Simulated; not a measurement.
Cost and result for the atomization energy of `[BH2][In]([CH3])[SiH3]` (12 atoms, 11 bonds).

```xyz
12

B    -1.3049   -0.5277    2.1597
In   -0.3075    0.0464    0.2469
C    -1.1110    1.3722   -1.2626
Si    2.0245   -0.9086   -0.3758
H    -2.0045   -1.4967    2.2441
H    -1.1381    0.0923    3.1714
H    -0.4564    2.2420   -1.3547
H    -1.1192    0.8603   -2.2271
H    -2.1198    1.7088   -1.0261
H     2.7993    0.0111   -1.2582
H     1.8576   -2.1898   -1.1250
H     2.8801   -1.2103    0.8074
```

The species carries charge 0 and has multiplicity 1. Correlated methods include outer-core shells of In, which these sets cover unevenly. In: def2 effective core potential. The structure was optimised at the PBE0-D4/def2-TZVP level. Program: an electronic-structure code. All runs use 4 threads of an Intel Xeon Platinum 8488C on a shared host. Times are those of one run each, without the atoms' runs, and a repeat can differ threefold. Electronic energies, without spin–orbit coupling; frozen cores. CCSD(T)/CBS adds CCSD(T) − MP2 in def2-TZVPP to the MP2 limit, and its time is that of the two runs behind it. T1 = 0.013. With those shells the extrapolation isn't a true limit.

CCSD(T)/CBS is a level of theory with its own doubt, some kJ/mol a heavy atom from the limit and from the frozen cores, so smaller differences don't rank the functionals.

```csv
level,functions,wall time,atomization (kcal/mol),difference from CCSD(T)/CBS,per bond
BLYP-D4/def2-TZVPP,266,2.1 s,848.4,-13.0,-1.2
PBE0-D4/def2-TZVPP,266,2.2 s,857.1,-4.3,-0.4
PBE-D4/def2-TZVPP (with forces),266,2.2 s,859.6,-1.8,-0.2
CAM-B3LYP-D4/def2-TZVPP,266,2.9 s,863.3,1.9,0.2
r2SCAN-D4/def2-TZVPP (with forces),266,3 s,863.2,1.8,0.2
BHLYP-D4/def2-TZVPP,266,3.2 s,850.0,-11.4,-1.0
B2PLYP/def2-TZVPP,266,4.2 s,848.8,-12.6,-1.1
CCSD(T)/def2-SVP,112,4.6 s,814.0,-47.4,-4.3
B97M-V/def2-TZVPP,266,5.5 s,863.9,2.5,0.2
PBE-QIDH/def2-TZVPP,266,7 s,855.3,-6.1,-0.6
MP2/def2-QZVPP,506,18 s,850.0,-11.4,-1.0
CCSD(T)/def2-TZVPP,266,92 s,843.5,-17.9,-1.6
CCSD(T)/CBS(def2),–,110 s,861.4,0.0,0.0
```

The D4 term adds +8.2 kcal/mol with B3LYP and +4.4 kcal/mol with PBE0; it sums over pairs of atoms, weighted by their polarisabilities, and B3LYP, whose exchange is more repulsive, gets the larger term. From r2SCAN to r2SCAN0 (25 % exact exchange), in def2-TZVPP and without D4, the atomization energy moves by −5.4 kcal/mol: exact exchange takes away binding that semilocal exchange gives to molecules. At CCSD(T), def2-SVP lies −47.3 kcal/mol from the extrapolated value and def2-TZVPP −17.8 kcal/mol: correlation converges slowly with the basis, and small sets miss more of it in the bonded molecule than in its fragments.

B3LYP here is the variant with VWN-RPA as its local correlation; programs differ in this.

Spin–orbit coupling would lower the free In atoms strongly, and the atomization energy with them, by more than many differences here.
